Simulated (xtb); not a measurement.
xtb input (GFN2-xTB):

```bash
xtb mol.xyz --gfn 2 --ohess tight --chrg 1 --uhf 1
```
mol.xyz:
```
4

In    -0.01352516    -0.00095020     0.00104347
H      0.68605532    -0.46920630     1.48807338
H     -0.37697372     1.63442636    -0.29077129
H     -0.31247986    -1.19817682    -1.18170849
```

End of the output:

```
   ------------------------------------------------------------------------
Note: The following floating-point exceptions are signalling: IEEE_DENORMAL
normal termination of xtb

         :::::::::::::::::::::::::::::::::::::::::::::::::::::
         ::                  THERMODYNAMIC                  ::
         :::::::::::::::::::::::::::::::::::::::::::::::::::::
         :: total free energy          -2.167716757389 Eh   ::
         ::.................................................::
         :: total energy               -2.153582525715 Eh   ::
         :: zero point energy           0.008437710347 Eh   ::
         :: G(RRHO) w/o ZPVE           -0.022571942021 Eh   ::
         :: G(RRHO) contrib.           -0.014134231675 Eh   ::
         :::::::::::::::::::::::::::::::::::::::::::::::::::::

optimized geometry written to: xtbopt.xyz

           -------------------------------------------------
          | TOTAL ENERGY               -2.153582525715 Eh   |
          | TOTAL ENTHALPY             -2.139981234099 Eh   |
          | TOTAL FREE ENERGY          -2.167716757389 Eh   |
          | GRADIENT NORM               0.000086037241 Eh/α |
          | HOMO-LUMO GAP               4.078046287310 eV   |
           -------------------------------------------------

------------------------------------------------------------------------
------------------------------------------------------------------------
 total:
 SCF:
 ANC optimizer:
 analytical hessian:
```
